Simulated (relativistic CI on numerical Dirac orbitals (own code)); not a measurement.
## Calculated levels, Fm LXXXIII

Calculated at this level of theory: Dirac-Coulomb-Breit CI, KLI orbitals optimised for each configuration, a model potential for QED, unscaled Slater integrals (own radial code, finite nucleus).

Configurations in the expansion (outside the closed core [Ne]): 3s2 3p6, 3s2 3p5 3d, 3s 3p6 3d, 3s2 3p5 4s, 3s2 3p5 4p, 3s2 3p5 4d, 3s2 3p5 4f, 3s 3p6 4s, 3s 3p6 4p, 3p6 3d 4p, 3s 3p6 4d, 3s 3p6 4f, 3s2 3p5 5s, 3s2 3p5 5p, 3s2 3p5 5d, 3s2 3p5 5f, 3s2 3p5 5g, 3s 3p6 5s, 3s2 3p5 6s, 3s2 3p5 6p, 3s 3p6 5p, 3s2 3p5 6d, 3p6 3d2, 3p5 3d3, 3p5 3d2 4s, 3p5 3d2 4p, 3p5 3d2 4d, 3p5 3d2 4f, 3p6 3d 4s, 3p5 3d 4s2, 3p5 3d 4s 4p, 3p5 3d 4s 4d, 3p5 3d 4s 4f. Double excitations out of closed p, d and f shells are left out; levels of such configurations are missing from the list, as are those of other unlisted configurations, and high levels can miss mixing partners. These lack a partner that the ground configuration has and come out too high: 3s2 3p5 5s, 3s2 3p5 5p, 3s2 3p5 5d, 3s2 3p5 5f, 3s2 3p5 5g.

| No. | Configuration | Term | J | E (eV) | % | Next component (%) | Landé g |
| --- | --- | --- | --- | --- | --- | --- | --- |
| 1 | 3s2 3p6 | 1S | 0 | 0.00 | 100 |  |  |
| 2 | 3s2 3p5 3d | 3P° | 0 | 353.71 | 100 |  |  |
| 3 | 3s2 3p5 3d | 3P° | 1 | 372.32 | 60 | 36 3D° | 1.092 |
| 4 | 3s2 3p5 3d | 3F° | 3 | 374.15 | 54 | 39 1F° | 1.042 |
| 5 | 3s2 3p5 3d | 3D° | 2 | 381.39 | 53 | 19 1D° | 1.044 |
| 6 | 3s2 3p5 3d | 3F° | 4 | 678.72 | 100 |  | 1.225 |
| 7 | 3s2 3p5 3d | 1D° | 2 | 687.83 | 47 | 42 3P° | 1.186 |
| 8 | 3s2 3p5 3d | 3D° | 3 | 703.77 | 71 | 27 1F° | 1.213 |
| 9 | 3s2 3p5 3d | 1P° | 1 | 747.09 | 59 | 25 3P° | 1.024 |
| 10 | 3s2 3p5 3d | 3F° | 2 | 1929.33 | 74 | 21 1D° | 0.738 |
| 11 | 3s2 3p5 3d | 3D° | 1 | 1985.78 | 48 | 37 1P° | 0.812 |
| 12 | 3s2 3p5 3d | 3P° | 2 | 2248.21 | 47 | 36 3D° | 1.263 |
| 13 | 3s2 3p5 3d | 3F° | 3 | 2255.26 | 44 | 34 1F° | 1.085 |
| 14 | 3s 3p6 3d | 3D | 1 | 2291.98 | 100 |  | 0.476 |
| 15 | 3s 3p6 3d | 3D | 2 | 2303.24 | 65 | 35 1D | 1.079 |
| 16 | 3s 3p6 3d | 3D | 3 | 2606.75 | 100 |  | 1.307 |
| 17 | 3s 3p6 3d | 1D | 2 | 2628.62 | 65 | 35 3D | 1.037 |
| 18 | 3p6 3d2 | 3F | 2 | 4608.22 | 70 | 26 1D | 0.763 |
| 19 | 3s2 3p5 4s | 3P° | 2 | 4646.71 | 100 |  | 1.476 |
| 20 | 3p6 3d2 | 3P | 0 | 4646.92 | 64 | 36 1S |  |
| 21 | 3s2 3p5 4s | 1P° | 1 | 4652.88 | 66 | 34 3P° | 1.139 |
| 22 | 3s2 3p5 4p | 3P | 1 | 4784.77 | 50 | 31 3S | 1.481 |
| 23 | 3s2 3p5 4p | 3D | 2 | 4786.68 | 50 | 33 1D | 1.141 |
| 24 | 3p6 3d2 | 3F | 3 | 4917.40 | 100 |  | 1.059 |
| 25 | 3p6 3d2 | 3P | 2 | 4933.54 | 50 | 26 1D | 1.147 |
| 26 | 3p6 3d2 | 1G | 4 | 4937.65 | 77 | 23 3F | 1.033 |
| 27 | 3p6 3d2 | 3P | 1 | 4942.63 | 100 |  | 1.478 |
| 28 | 3p5 3d3 | 3D° | 2 | 4967.99 | 28 | 16 5F° | 1.055 |
| 29 | 3p5 3d3 | 3P° | 1 | 4979.16 | 24 | 23 3D° | 1.025 |
| 30 | 3p5 3d3 | 3F° | 3 | 4982.25 | 26 | 19 3G° | 1.039 |
| 31 | 3p5 3d3 | 3P° | 0 | 4982.65 | 52 | 40 5D° |  |
| 32 | 3p6 3d2 | 3F | 4 | 5238.44 | 77 | 23 1G | 1.168 |
| 33 | 3p6 3d2 | 1D | 2 | 5253.43 | 48 | 46 3P | 1.182 |
| 34 | 3p5 3d3 | 5F° | 3 | 5262.45 | 38 | 23 3D° | 1.235 |
| 35 | 3p5 3d3 | 5G° | 4 | 5270.36 | 33 | 23 3F° | 1.164 |
| 36 | 3p5 3d3 | 3P° | 2 | 5273.48 | 22 | 22 5S° | 1.361 |
| 37 | 3p5 3d3 | 3H° | 6 | 5279.34 | 41 | 27 3I° | 1.082 |
| 38 | 3p5 3d3 | 5D° | 2 | 5279.84 | 39 | 24 3F° | 1.199 |
| 39 | 3p5 3d3 | 5D° | 1 | 5281.02 | 39 | 34 3D° | 0.982 |
| 40 | 3p5 3d3 | 3G° | 5 | 5281.17 | 34 | 33 3H° | 1.113 |
| 41 | 3p5 3d3 | 3G° | 3 | 5284.11 | 42 | 18 3F° | 1.038 |
| 42 | 3p5 3d3 | 3F° | 4 | 5284.49 | 26 | 25 3H° | 1.030 |
| 43 | 3p5 3d3 | 5D° | 0 | 5284.61 | 41 | 39 3P° |  |
| 44 | 3p6 3d2 | 1S | 0 | 5290.51 | 64 | 36 3P |  |
| 45 | 3p5 3d3 | 3G° | 4 | 5293.55 | 37 | 24 3F° | 1.073 |
| 46 | 3p5 3d3 | 3D° | 2 | 5297.33 | 34 | 24 5D° | 1.193 |
| 47 | 3p5 3d3 | 3S° | 1 | 5299.15 | 32 | 25 3P° | 1.618 |
| 48 | 3p5 3d3 | 3G° | 3 | 5300.24 | 27 | 25 3F° | 1.102 |
| 49 | 3p5 3d3 | 1H° | 5 | 5304.31 | 33 | 31 3G° | 1.046 |
| 50 | 3p5 3d3 | 3F° | 4 | 5326.82 | 47 | 19 5D° | 1.191 |
| 51 | 3p5 3d3 | 3P° | 2 | 5333.23 | 26 | 23 3D° | 1.138 |
| 52 | 3p5 3d3 | 3D° | 1 | 5344.01 | 47 | 16 1P° | 0.704 |
| 53 | 3p5 3d3 | 3G° | 3 | 5344.29 | 49 | 29 1F° | 0.911 |
| 54 | 3p5 3d3 | 3F° | 2 | 5347.71 | 46 | 23 1D° | 0.869 |
| 55 | 3p5 3d3 | 3D° | 3 | 5350.37 | 41 | 18 1F° | 1.160 |
| 56 | 3p5 3d3 | 3D° | 1 | 5387.86 | 35 | 32 1P° | 0.996 |
| 57 | 3s2 3p5 4p | 1P | 1 | 5393.54 | 56 | 37 3S | 1.308 |
| 58 | 3s2 3p5 4p | 3D | 3 | 5393.57 | 100 |  | 1.314 |
| 59 | 3s2 3p5 4p | 3P | 2 | 5402.80 | 67 | 33 1D | 1.314 |
| 60 | 3s2 3p5 4p | 1S | 0 | 5433.93 | 64 | 36 3P |  |
| 61 | 3s2 3p5 4d | 3P° | 0 | 5556.07 | 100 |  |  |
| 62 | 3s2 3p5 4d | 3P° | 1 | 5563.59 | 57 | 38 3D° | 1.079 |
| 63 | 3s2 3p5 4d | 3F° | 3 | 5564.23 | 53 | 40 1F° | 1.045 |
| 64 | 3s2 3p5 4d | 3D° | 2 | 5570.23 | 54 | 19 1D° | 1.052 |
| 65 | 3p5 3d3 | 5F° | 4 | 5573.86 | 35 | 23 5D° | 1.233 |
| 66 | 3p5 3d3 | 5G° | 5 | 5579.57 | 50 | 18 5F° | 1.201 |
| 67 | 3p5 3d3 | 5G° | 6 | 5584.24 | 47 | 22 3I° | 1.161 |
| 68 | 3p5 3d3 | 3D° | 2 | 5585.31 | 31 | 29 3F° | 1.154 |
| 69 | 3p5 3d3 | 3I° | 7 | 5592.91 | 100 |  | 1.118 |
| 70 | 3p5 3d3 | 3G° | 5 | 5596.81 | 36 | 30 3H° | 1.139 |

Energies count from the lowest computed level; ° marks odd parity.

The mean weight of the leading LS term, summed over parents, in these 70 levels is 56 %, and that of the leading jj configuration (from the same eigenvectors) 100 %, so jj coupling describes them better and the LS labels are nominal.

At this charge energies of transitions that change n are usually good to better than 1 %, and those within a shell (Δn = 0) to a few per cent.

LS names give the leading component of a level, which can be under half, so a name can repeat, a term be missing and a line seem to break the LS rules.

The run behind this took 2.7 s of wall time on one thread of Intel Xeon 6975P-C (Granite Rapids). The host was shared with other jobs, which can slow a run.
